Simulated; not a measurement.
Caution: the highest occupied level lies above zero in this calculation. That level depends on the functional and on the basis, which has no diffuse functions, and does not by itself show that the isolated dianion is unbound.

Species: [B12H12]2- (charge -2, multiplicity 1).

Problem. Give a relaxed geometry from B3LYP-D3(BJ)/def2-SVP.

Solution. the end point of this relaxation.
Cartesian coordinates (Å) in one orientation:
```xyz
24

B     -0.810     1.302     0.733
B      0.534     1.559    -0.417
B     -0.534    -1.559     0.417
B      1.029    -0.914     0.998
B     -1.029     0.914    -0.998
B      0.858     0.854     1.193
B     -0.504    -0.226     1.608
B      0.810    -1.302    -0.733
B     -0.858    -0.854    -1.193
B      0.504     0.226    -1.608
B      1.670     0.189    -0.253
B     -1.670    -0.189     0.253
H     -1.391     2.236     1.259
H      0.917     2.677    -0.716
H     -0.917    -2.677     0.716
H      1.766    -1.570     1.713
H     -1.766     1.570    -1.713
H      1.473     1.467     2.049
H     -0.866    -0.388     2.760
H      1.391    -2.236    -1.259
H     -1.474    -1.467    -2.049
H      0.866     0.388    -2.760
H      2.868     0.324    -0.435
H     -2.868    -0.324     0.435
```
